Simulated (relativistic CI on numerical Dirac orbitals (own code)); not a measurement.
## Radial parameters of Bh⁵⁺

Calculated at this level of theory: Dirac-Coulomb-Breit CI, orbitals from a KLI potential per configuration, QED by a radiative potential, valence Slater integrals scaled by 0.85, P86 correlation energy added to each configuration (own radial code, finite nucleus).

Slater integrals F^k, G^k are unscaled and averaged over j, outside the closed core [Xe] 4f14 5d10 6s2; ζ comes from projecting the Hamiltonian with its Breit term on Σ l·s of the shell.

- 5f¹⁴6p⁶6d²: F^2(6d,6d) = 61401, F^4(6d,6d) = 41664, ζ(6d) = 6690.2 cm⁻¹; <r>(6d) = 1.756, <r^2>(6d) = 3.467 (bohr units).
- 5f¹⁴6p⁶6d7s: ζ(6d) = 6963.1, G^2(6d,7s) = 33108 cm⁻¹; <r>(6d) = 1.752, <r^2>(6d) = 3.458, <r>(7s) = 2.284, <r^2>(7s) = 5.766 (bohr units).
- 5f¹⁴6p⁶6d7p: ζ(6d) = 7355.5, F^2(6d,7p) = 34241, G^1(6d,7p) = 17382, G^3(6d,7p) = 14258, ζ(7p) = 29289 cm⁻¹; <r>(6d) = 1.735, <r^2>(6d) = 3.391, <r>(7p) = 2.795, <r^2>(7p) = 8.674 (bohr units).

**Question.** Give the Racah parameters of the d shell in 5f¹⁴6p⁶6d².

**Answer.** B = F²/49 − 5F⁴/441 = 781 cm⁻¹ and C = 35F⁴/441 = 3307 cm⁻¹.

In this model ζ of a weakly bound d, f or g electron outside closed shells comes out too small, for d by up to a factor of two or three and at times with the wrong sign; that of an outer p electron is too small as well.

Averages of the first 10 configurations, taken without configuration mixing, which lowers the lowest level and can move excited configurations by several eV; other configurations of the list can lie among them:

```json
{"Configuration": "5f¹⁴6p⁶6d²", "Parity": "even", "States": "45", "Average energy above the lowest level (eV)": "3.1"}
{"Configuration": "5f¹⁴6p⁶6d7s", "Parity": "even", "States": "20", "Average energy above the lowest level (eV)": "7.3"}
{"Configuration": "5f¹⁴6p⁶7s²", "Parity": "even", "States": "1", "Average energy above the lowest level (eV)": "12.7"}
{"Configuration": "5f¹⁴6p⁶6d7p", "Parity": "odd", "States": "60", "Average energy above the lowest level (eV)": "20.0"}
{"Configuration": "5f¹⁴6p⁶6d6f", "Parity": "odd", "States": "140", "Average energy above the lowest level (eV)": "32.8"}
{"Configuration": "5f¹⁴6p⁶7s7p", "Parity": "odd", "States": "12", "Average energy above the lowest level (eV)": "24.7"}
{"Configuration": "5f¹⁴6p⁶6f²", "Parity": "even", "States": "91", "Average energy above the lowest level (eV)": "64.5"}
{"Configuration": "5f¹⁴6p⁶6d6g", "Parity": "even", "States": "180", "Average energy above the lowest level (eV)": "49.9"}
{"Configuration": "5f¹⁴6p⁶6d8s", "Parity": "even", "States": "20", "Average energy above the lowest level (eV)": "33.0"}
{"Configuration": "5f¹⁴6p⁶6d7d", "Parity": "even", "States": "100", "Average energy above the lowest level (eV)": "33.1"}
```

Time and hardware: the run behind this needed 2.1 s of wall time on one thread (processor not recorded).
